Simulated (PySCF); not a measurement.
Species: C₂H₁₀NSi₄ (doublet state).
Numbering: `[SiH2:1][C:2]#[C:3][SiH2:4][N:5]([SiH3:6])[SiH3:7]` (hydrogens: H8, H9 on Si1; H10, H11 on Si4; H12, H13, H14 on Si6; H15, H16, H17 on Si7)

Structure used (GFN2-xTB), in Å, numbered top down from 1:
```xyz
17
C2H10NSi4 angstrom
Si     3.8952   -0.4903    1.5088
C      2.4820   -0.5874    0.4070
C      1.4834   -0.6818   -0.2974
Si    -0.0161   -0.7104   -1.3617
N     -1.3050    0.1535   -0.5372
Si    -2.5522   -0.7210    0.3008
Si    -1.0725    1.8526   -0.2487
H      4.9731   -1.4514    1.3927
H      4.0876    0.6808    2.3394
H     -0.4585   -2.0897   -1.5788
H      0.2120   -0.0144   -2.6365
H     -2.9064   -1.8803   -0.5186
H     -3.7037    0.1688    0.4434
H     -2.0846   -1.1624    1.6205
H     -0.4887    2.4302   -1.4595
H     -2.3801    2.4462    0.0248
H     -0.1725    2.0692    0.8902
```

The hyperfine couplings belong to this conformer and change with its torsions.

Method used: PySCF, UKS B3LYP, pcH-1 on C H N Si, non-relativistic, mean-field spin-orbit, GIAO. The structure is a single GFN2-xTB conformer in the gas phase; no vibrational or solvent corrections. A GFN2-xTB geometry isn't a minimum of the functional, and hyperfine couplings can be far from their values at a DFT geometry, by a factor of two or more for some ions and for spin on atoms past the first row. The SCF solution wasn't tested for stability.

Computed for the main isotopes (class means, splittings of 0.05 mT or more): g = 2.0034; H9 1H -46.7 MHz (1.66 mT); H8 1H -46.6 MHz (1.66 mT); H10/H11 1H +13.4 MHz (0.48 mT); 12 first-order lines, 4.28 mT wide. Two of these splittings differ by less than 0.03 mT, so with lines wider than that fewer lines would be seen.

(1) What changes when 1H at H10/H11 is replaced by 2H at both sites?

(2) Give position and intensity of the satellites from 29Si at Si1.

(3) Where do the 13C satellites of C2 appear, and how strong are they?

(4) Where do the 13C satellites of C3 appear, and how strong are they?

## Answers

(1) At a fixed geometry a is proportional to g_N: 0.85744/5.58569 = 0.1535, so a goes from +13.4 to +2.1 MHz (0.073 mT). The spin goes from 1/2 to 1, so the 1:2:1 triplet becomes a 1:2:3:2:1 quintet. The spectrum then has 20 first-order lines over 3.62 mT.

Lines closer than 0.012 mT are merged, which leaves 15.

Lines, offset from centre (mT) (relative intensity): -1.81 (1), -1.74 (2), -1.66 (3), -1.59 (2), -1.52 (1), -0.15 (2), -0.07 (4), 0.00 (6), +0.07 (4), +0.15 (2), +1.52 (1), +1.59 (2), +1.66 (3), +1.74 (2), +1.81 (1)

(2) a = -161.9 MHz, or 5.77 mT in magnitude, and I = 1/2, so to first order each main line has two satellites, at ±2.89 mT. The isotope's abundance is about 4.7 %, shared among 2 lines, so each has 2.5 % of the main line's intensity.

(3) a = -37.2 MHz, or 1.33 mT in magnitude, and I = 1/2, so to first order each main line has two satellites, at ±0.66 mT. The isotope's abundance is about 1.07 %, shared among 2 lines, so each has 0.54 % of the main line's intensity.

(4) a = +20.5 MHz, or 0.73 mT in magnitude, and I = 1/2, so to first order each main line has two satellites, at ±0.37 mT. The isotope's abundance is about 1.07 %, shared among 2 lines, so each has 0.54 % of the main line's intensity.

Means are taken over nuclei equivalent by connectivity, which assumes that they swap fast. H8 and H9 aren't averaged: Si1 is flat or nearly so (angle sum 359°), and its turn about the short Si1–C2 bond (1.79 Å) is taken as slow. Si6 and Si7, with what hangs on them, aren't averaged: N5 is flat or nearly so (angle sum 358°), and its turn about the short N5–Si4 bond (1.76 Å) is taken as slow. The 1H value of +13.4 MHz is a mean of couplings from 7.7 to 19.1 MHz in this one geometry, not an average over conformers.

The PySCF run behind this (17 atoms in its input) needed 2.2 min of wall time on one thread of Arm Neoverse V2, with a peak memory of 1.2 GiB. The host was shared, so the time is rough.
